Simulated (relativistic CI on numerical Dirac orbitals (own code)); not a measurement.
Radial Dirac CI calculation of F II.

Command:

```sh
python run_levels.py task.json out
```

Input:

```
atom F  Z=9  charge=1  electrons=8
nucleus A=19  rms_radius_fm=2.8976
hamiltonian dirac-coulomb  breit=on  qed=off  c_scale=1
orbitals kli  potential=per-configuration
slater_scale 1
correlation none
mixing on
grid step=0.0125 r_max=34.5
scf mixing=0.4 start=green max_iterations=150 tolerance=2e-08 node_fill=0.05
configurations
  [He] 2s2 2p4
  [He] 2s 2p5
end
```

Output:

```
SCF 1: [He] 2s2 2p4
 iter      energy (Ha)   residual   last orbital (Ha)
    1       -98.071006   6.50e-01     -2.18508
    2       -98.744913   2.69e-01     -1.67623
    3       -98.869592   1.75e-02     -1.39090
    4       -98.870744   7.98e-03     -1.41104
    5       -98.870912   1.37e-03     -1.41604
    6       -98.870902   1.66e-04     -1.41385
    7       -98.870905   2.44e-06     -1.41405
    8       -98.870905   3.04e-06     -1.41405
    9       -98.870905   1.28e-07     -1.41404
   10       -98.870905   4.35e-09     -1.41404
SCF 2: [He] 2s 2p5
 iter      energy (Ha)   residual   last orbital (Ha)
    1       -97.077383   6.92e-01     -2.18508
    2       -97.889855   2.74e-01     -1.62920
    3       -98.023355   2.05e-02     -1.34060
    4       -98.024958   1.25e-02     -1.36850
    5       -98.025061   1.86e-03     -1.36756
    6       -98.025064   1.35e-04     -1.36524
    7       -98.025065   8.29e-06     -1.36502
    8       -98.025065   1.34e-06     -1.36503
    9       -98.025065   1.60e-07     -1.36503
   10       -98.025065   5.73e-10     -1.36503
orbital energies (Ha): 1s -25.5357  2s -2.1264  2p1/2 -1.4168  2p3/2 -1.4140
configuration averages (Ha): Dirac-Coulomb, Breit, QED
  2s2 2p4                        -98.870905    0.011272    0.000000
  2s 2p5                         -98.025065    0.011209    0.000000
levels: no., configuration, term, J, E (cm-1), weight
   1 2s2 2p4                3P   2                0.0  1.00
   2 2s2 2p4                3P   1              335.0  1.00
   3 2s2 2p4                3P   0              482.7  1.00
   4 2s2 2p4                1D   2            22707.9  1.00
   5 2s2 2p4                1S   0            56570.6  1.00
   6 2s 2p5                 3P*  2           176006.7  1.00
   7 2s 2p5                 3P*  1           176309.8  1.00
   8 2s 2p5                 3P*  0           176476.2  1.00
   9 2s 2p5                 1P*  1           259763.7  1.00
lowest total energy -98.911758 Ha
end: converged
```

Against the reference input this run has: QED terms off. The reference run ends at -98.904419 Ha with Breit and QED terms.

With so few configurations and no correlation, terms lie too far apart (by 10 to 50 % or more near neutrality), their order can be wrong, and levels of other configurations are missing.

Run time about 0.039 s of CPU on one thread of Neoverse-N1 (shared host).
